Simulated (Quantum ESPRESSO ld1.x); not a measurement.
Results of a calculation; reference values are marked as such.
The mean radii <r> (bohr) of the occupied orbitals of an atom or ion are listed with their occupations. Level of theory: scalar-relativistic Kohn-Sham, LDA (Slater exchange, VWN5 correlation), spin-polarised, spherical densities, point nucleus (ld1.x of Quantum ESPRESSO 7.5).

orbital  occ.      <r>
1s          2  0.01299
2s          2  0.05454
2p          6  0.05132
3s          2   0.1407
3p          6   0.1458
3d         10   0.1327
4s          2   0.3024
4p          6   0.3265
4d         10   0.3365
4f         14   0.3260
5s          2   0.5924
5p          6   0.6478

Name the element and its charge. Open shells, if any, are filled with parallel spins first.

Answer. Z = 95, americium, charge +27: Am27+ in [Xe] 4f14. The 1s radius gives Z: for a bare nucleus <r> = (2 gamma + 1)/(2Z) with gamma = sqrt(1 - (Z/c)^2), 0.01285 bohr for Z = 95, and screening makes it slightly larger (0.01299 here). The occupations add up to 68, and the charge is Z minus that.

Cost: the calculation behind this needed 0.98 s of wall time on one thread (processor not recorded).
